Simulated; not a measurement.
CH₉AlSSi₂. The species carries charge 0 and has multiplicity 1. The bonds changed during the relaxation, so this is another structure than the one it started from. The geometry is a stationary point of PBE0-D4/def2-TZVP. It is one conformer, not always the lowest.

```xyz
14

Al    1.292    1.184   -0.729
C    -0.334    0.564    0.203
Si   -0.816    1.161    1.897
S     0.758   -0.947    0.329
Si   -0.026   -2.124   -1.292
H     1.349    1.014   -2.303
H     2.387    1.936    0.132
H    -1.200    0.345   -0.424
H    -1.689    0.193    2.617
H     0.410    1.380    2.707
H    -1.548    2.448    1.748
H    -1.337   -2.674   -0.868
H    -0.198   -1.266   -2.487
H     0.951   -3.213   -1.529
```

Q: What is the dipole moment at ωB97M-V/def2-TZVPP? (An estimate is asked.)

A: The calculation gave: 2.23 D, with components (-1.35, -1.50, -0.93) D in this frame, pointing from negative to positive charge.

Q: And with PBE, r2SCAN, B3LYP? (Estimate.)

A: Computed: PBE 2.19 D, r2SCAN 2.23 D, B3LYP 2.19 D.

Q: Give the Mulliken charges with ωB97M-V, PBE, r2SCAN in def2-TZVPP. (Best estimate.)

A: the program gave:
| atom | ωB97M-V | PBE | r2SCAN |
| --- | --- | --- | --- |
| Al1 | 0.32 | 0.29 | 0.43 |
| C2 | -0.38 | -0.19 | -0.26 |
| Si3 | 0.17 | 0.18 | 0.28 |
| S4 | -0.10 | -0.12 | -0.17 |
| Si5 | 0.15 | 0.21 | 0.30 |
| H6 | -0.12 | -0.13 | -0.17 |
| H7 | -0.11 | -0.13 | -0.16 |
| H8 | 0.13 | 0.10 | 0.08 |
| H9 | -0.03 | -0.06 | -0.08 |
| H10 | -0.01 | -0.04 | -0.06 |
| H11 | -0.03 | -0.06 | -0.08 |
| H12 | 0.00 | -0.03 | -0.05 |
| H13 | 0.02 | -0.01 | -0.03 |
| H14 | 0.00 | -0.03 | -0.04 |

B3LYP here is the variant with VWN-RPA as its local correlation; programs differ in this.

Wall times of runs on this molecule (14 atoms): PBE0-D4/def2-TZVPP single point, 6.5 s; wB97M-V/def2-TZVPP single point, 22 s; PBE0-D4/def2-TZVP relaxation, 58 s. They ran on 4 threads of Arm Neoverse V2. The hosts were shared, so the times are rough. The program was a development build.
